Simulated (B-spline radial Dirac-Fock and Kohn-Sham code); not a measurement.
The N6-O45O45 Auger spectrum of Np³⁺

System: Np³⁺, [Rn] 5f4.

Method: relaxed Dirac-Fock hole states (ΔSCF) with Breit and QED corrections and a finite nucleus. Computed with an atomic code on a B-spline grid. The two-hole levels come from diagonalising the Coulomb interaction among the jj configurations; intensities are independent-particle Coulomb rates. Kinetic energies are from the vacuum level. The model has no electron correlation. Open outer shells are spectators and are not coupled to the holes.

```tsv
kinetic energy (eV)	J	leading jj holes (weight)	leading LS term (weight)	intensity (%)
135.6	0	O4O4 (0.96)	¹S0 (0.60)	13.6
141.2	2	O4O4 (0.98)	³F2 (0.54)	21.8
147.7	4	O4O5 (0.98)	¹G4 (0.90)	39.2
148.2	1	O4O5 (1.00)	³P1 (1.00)	3.8
149.1	2	O4O5 (0.98)	³P2 (0.51)	5.9
151.1	3	O4O5 (1.00)	³F3 (1.00)	7.6
153.6	0	O5O5 (0.96)	³P0 (0.60)	0.6
157.5	2	O5O5 (0.99)	¹D2 (0.49)	4.7
159.4	4	O5O5 (0.98)	³F4 (0.90)	2.7
```

The strongest line, by its leading LS label ¹G4, lies at 147.7 eV. The mean weight of the leading component is 0.98 in jj and 0.73 in LS coupling, so jj labels describe these levels better.
